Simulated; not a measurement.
K4+, 15 electrons, occupied as [Ne] 3s2 3p3. All-electron calculation, non-relativistic Kohn-Sham, PBE, spin-polarised, spherical densities, point nucleus; open shells are filled with parallel spins first. Program: a radial shooting solver on a logarithmic mesh with Libxc functionals.

X-ray form factor f0, the Fourier transform of the density (f0(0) = 15):

sin(theta)/lambda (1/angstrom)  f0 (electrons)
0.05                                    14.823
0.1                                     14.318
0.15                                    13.560
0.2                                     12.645
0.25                                    11.677
0.3                                     10.737
0.4                                      9.140
0.5                                      7.985
0.6                                      7.158
0.8                                      5.910
1                                        4.794
1.25                                     3.580
1.5                                      2.686
2                                        1.733

Timing: the run behind this took 0.12 s (wall time) on one thread (processor not recorded).
